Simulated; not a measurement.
Gas-phase electronic energies from the program, PBE0-D4/def2-TZVP geometries. CCSD(T)/CBS adds triple-zeta CCSD(T) − MP2 to the extrapolated MP2 energy (def2 sets, frozen cores). This one scheme is used for every species. DFT in def2-TZVPP. For Ge outer-core shells are correlated without core-valence functions, which leaves a few kJ/mol of doubt a bond. Scalar relativity is left out up to krypton. One conformer a species, not always the lowest.

Reaction (ligand exchange at the Al–C bond): `[AlH2][CH2][GeH3]` + `N=CO` → `N=C[O][AlH2]` + `[CH3][GeH3]`

Task: Is it downhill or uphill in electronic energy at CCSD(T)/CBS, and by how much? (Estimate.)

Result: the program gave: Downhill: ΔE = -1.17 eV.

Task: What do these levels give: revPBE-D4, BHLYP-D4, B2PLYP, r2SCAN0, CCSD/def2-SVP, SCS-MP2/def2-TZVPP? (Estimate.)

Result: The calculation gave: revPBE-D4 -1.09, BHLYP-D4 -1.25, B2PLYP -1.24, r2SCAN0 -1.17, CCSD/def2-SVP -1.21, SCS-MP2/def2-TZVPP -1.23 eV.

Largest T1 diagnostic among the species: 0.015.

Leaving LDA and LC-ωPBE aside and taking each functional with its dispersion term where it has one, the values, not all of them listed here, spread over 0.17 eV, from BHLYP-D4 to PBE-D4. LDA lies +0.03 eV from PBE without D4. In def2-TZVPP, CCSD(T) changes the Hartree–Fock value by +0.13 eV (the triples alone add +0.02 eV) and MP2 changes it by +0.12 eV.

Wall-clock times of runs on species here (6 to 10 atoms): revPBE-D4/def2-TZVPP single point (4 runs), 0.75 to 2.2 s each; CCSD(T)/def2-SVP single point (4 runs), 0.55 to 3.5 s each; PBE0-D4/def2-TZVPP single point (4 runs), 0.85 to 2.8 s each; PBE0-D4/def2-TZVP vibrational analysis (4 runs), 23 to 99 s each. They ran on 2 to 4 threads of Arm Neoverse V1 or Arm Neoverse V2 (where recorded). Some hosts were shared, and the program was a development build.
